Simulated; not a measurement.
**Molecular dynamics of AlBrF$_{2}$H$_{2}$**

The input (input.yaml):

```yaml
crystal:
  periodic: [false, false, false]
  atoms:
    - { symbol: Al, position_ang: [-0.029676, -0.087297, 0.08178] }
    - { symbol: H, position_ang: [-0.035708, 0.299717, 1.648441] }
    - { symbol: F, position_ang: [1.362831, 0.177214, -0.750393] }
    - { symbol: F, position_ang: [-1.471945, -0.092003, -0.706368] }
    - { symbol: Br, position_ang: [0.212707, -2.520465, 0.950423] }
    - { symbol: H, position_ang: [0.11749, -1.308866, 1.850817] }
basis:
  gaussian: { orbitals: def2-mTZVP }
hamiltonian:
  xc: lda
md:
  timestep: 0.5
  n_steps: 200
  ensemble: nve
  temperature: 300.0
  initial_velocities: maxwell_boltzmann
  seed: 7839
```

Launched with:

```bash
$ dft run input.yaml --threads 2 --pin off --max-ram 3072MiB --backend cpu --events-out ev --progress --plain --runs-dir out
```

It starts at the highest image of a converged band, a first-order saddle point between two minima.

Output, in part (one step line in 7, the closing report, with atoms numbered from 0):

```
md step     0: t =     0.00 fs  T =   300.0 K  F+E_penalty+E_count = -81955.28370775 eV  E_kin = 0.155112 eV  conserved = -81955.12859575 eV  (27 SCF iters)
md step     7: t =     3.50 fs  T =   253.6 K  F+E_penalty+E_count = -81955.25957801 eV  E_kin = 0.131122 eV  conserved = -81955.12845552 eV  (32 SCF iters)
md step    14: t =     7.00 fs  T =   236.8 K  F+E_penalty+E_count = -81955.25096767 eV  E_kin = 0.122429 eV  conserved = -81955.12853883 eV  (30 SCF iters)
md step    21: t =    10.50 fs  T =   191.7 K  F+E_penalty+E_count = -81955.22760471 eV  E_kin = 0.099112 eV  conserved = -81955.12849223 eV  (32 SCF iters)
md step    28: t =    14.00 fs  T =   156.6 K  F+E_penalty+E_count = -81955.20943504 eV  E_kin = 0.080984 eV  conserved = -81955.12845124 eV  (31 SCF iters)
md step    35: t =    17.50 fs  T =   176.8 K  F+E_penalty+E_count = -81955.21996403 eV  E_kin = 0.091437 eV  conserved = -81955.12852738 eV  (31 SCF iters)
md step    42: t =    21.00 fs  T =   185.2 K  F+E_penalty+E_count = -81955.22415000 eV  E_kin = 0.095738 eV  conserved = -81955.12841219 eV  (31 SCF iters)
md step    49: t =    24.50 fs  T =   297.1 K  F+E_penalty+E_count = -81955.28206743 eV  E_kin = 0.153611 eV  conserved = -81955.12845662 eV  (29 SCF iters)
md step    56: t =    28.00 fs  T =   484.1 K  F+E_penalty+E_count = -81955.37888501 eV  E_kin = 0.250285 eV  conserved = -81955.12860044 eV  (28 SCF iters)
md step    63: t =    31.50 fs  T =   555.2 K  F+E_penalty+E_count = -81955.41599346 eV  E_kin = 0.287037 eV  conserved = -81955.12895642 eV  (30 SCF iters)
md step    70: t =    35.00 fs  T =   864.9 K  F+E_penalty+E_count = -81955.57643417 eV  E_kin = 0.447176 eV  conserved = -81955.12925817 eV  (29 SCF iters)
md step    77: t =    38.50 fs  T =  1167.9 K  F+E_penalty+E_count = -81955.73220092 eV  E_kin = 0.603832 eV  conserved = -81955.12836849 eV  (30 SCF iters)
md step    84: t =    42.00 fs  T =  1653.6 K  F+E_penalty+E_count = -81955.98529899 eV  E_kin = 0.854986 eV  conserved = -81955.13031279 eV  (30 SCF iters)
md step    91: t =    45.50 fs  T =  1883.6 K  F+E_penalty+E_count = -81956.10439131 eV  E_kin = 0.973896 eV  conserved = -81955.13049544 eV  (30 SCF iters)
md step    98: t =    49.00 fs  T =  1943.6 K  F+E_penalty+E_count = -81956.13308554 eV  E_kin = 1.004895 eV  conserved = -81955.12819098 eV  (29 SCF iters)
md step   105: t =    52.50 fs  T =  2012.1 K  F+E_penalty+E_count = -81956.16725657 eV  E_kin = 1.040325 eV  conserved = -81955.12693139 eV  (30 SCF iters)
md step   112: t =    56.00 fs  T =  1963.1 K  F+E_penalty+E_count = -81956.14307901 eV  E_kin = 1.014977 eV  conserved = -81955.12810185 eV  (31 SCF iters)
md step   119: t =    59.50 fs  T =  1933.4 K  F+E_penalty+E_count = -81956.13040736 eV  E_kin = 0.999653 eV  conserved = -81955.13075425 eV  (28 SCF iters)
md step   126: t =    63.00 fs  T =  1784.5 K  F+E_penalty+E_count = -81956.05299287 eV  E_kin = 0.922658 eV  conserved = -81955.13033488 eV  (28 SCF iters)
md step   133: t =    66.50 fs  T =  1657.7 K  F+E_penalty+E_count = -81955.98686521 eV  E_kin = 0.857119 eV  conserved = -81955.12974626 eV  (27 SCF iters)
md step   140: t =    70.00 fs  T =  1575.1 K  F+E_penalty+E_count = -81955.94450164 eV  E_kin = 0.814385 eV  conserved = -81955.13011662 eV  (27 SCF iters)
md step   147: t =    73.50 fs  T =  1347.6 K  F+E_penalty+E_count = -81955.82462111 eV  E_kin = 0.696748 eV  conserved = -81955.12787319 eV  (30 SCF iters)
md step   154: t =    77.00 fs  T =  1146.2 K  F+E_penalty+E_count = -81955.71938156 eV  E_kin = 0.592656 eV  conserved = -81955.12672562 eV  (28 SCF iters)
md step   161: t =    80.50 fs  T =  1061.1 K  F+E_penalty+E_count = -81955.67655272 eV  E_kin = 0.548643 eV  conserved = -81955.12790965 eV  (29 SCF iters)
md step   168: t =    84.00 fs  T =  1284.4 K  F+E_penalty+E_count = -81955.79487804 eV  E_kin = 0.664089 eV  conserved = -81955.13078879 eV  (29 SCF iters)
md step   175: t =    87.50 fs  T =  1443.9 K  F+E_penalty+E_count = -81955.87700471 eV  E_kin = 0.746560 eV  conserved = -81955.13044439 eV  (29 SCF iters)
md step   182: t =    91.00 fs  T =  1421.7 K  F+E_penalty+E_count = -81955.86518672 eV  E_kin = 0.735072 eV  conserved = -81955.13011422 eV  (30 SCF iters)
md step   189: t =    94.50 fs  T =  1255.7 K  F+E_penalty+E_count = -81955.77969268 eV  E_kin = 0.649222 eV  conserved = -81955.13047084 eV  (28 SCF iters)
md step   196: t =    98.00 fs  T =   979.0 K  F+E_penalty+E_count = -81955.63401546 eV  E_kin = 0.506180 eV  conserved = -81955.12783532 eV  (31 SCF iters)
md step   200: t =   100.00 fs  T =  1087.6 K  F+E_penalty+E_count = -81955.69340327 eV  E_kin = 0.562337 eV  conserved = -81955.13106676 eV  (27 SCF iters)
Total energy: -81955.69344665 eV, -3011.8161826002 hartree
Atom 0 at     0.039216    -0.697101    -0.385217 Å, force    -0.953855     2.177877     1.639169 eV/Å
Atom 1 at     0.168792     3.057029     1.706591 Å, force     0.101652    -0.356878    -0.518429 eV/Å
Atom 2 at     1.318213     0.409704    -0.352670 Å, force    -0.935001    -1.135069    -0.514395 eV/Å
Atom 3 at    -1.503228     0.087214    -0.396932 Å, force     1.871903    -1.195431    -0.477693 eV/Å
Atom 4 at     0.205750    -2.507515     0.933343 Å, force     0.014063     0.167797    -0.636019 eV/Å
Atom 5 at     0.050988     3.470486     2.318627 Å, force    -0.098762     0.341705     0.507367 eV/Å
Dipole moment:     0.087521    -0.398099    -0.353466 e Å
```

All steps were run. The conserved energy stayed within 0.45 meV per atom of its start (net change -0.41 meV per atom), so the integration is sound. The kinetic energy rose, since the run started high on the potential surface and went downhill. It ends in pieces (AlBrF2 + H2), so much of that is their flight and rotation, not heat. A run of 0.1 ps of so small a system gives no equilibrium averages. The orbitals stay closed-shell, which can raise the energy where a bond breaks towards radicals; this wasn't checked here.

Between its relaxed ends the band would form H2–H6 and break Al1–H2, Br5–H6. These pairs go: H2–H6 1.63 → 0.75 Å, Al1–H2 1.61 → 4.30 Å, Br5–H6 1.51 → 6.14 Å. In the last frame they stand as after the step (other bonds may differ from the relaxed reactants and products). It ends as AlBrF2 + H2. Pairs count as bonded within 1.25 times the sum of covalent radii (0.12 Å more for H–H).

Last frame:

```xyz
6
Properties=species:S:1:pos:R:3
Al 0.039 -0.697 -0.385
H 0.169 3.057 1.707
F 1.318 0.410 -0.353
F -1.503 0.087 -0.397
Br 0.206 -2.507 0.933
H 0.051 3.470 2.319
```

Run time: 3.2 min on 2 threads of Arm Neoverse V2, with other jobs on the host, peak memory 0.13 GiB.
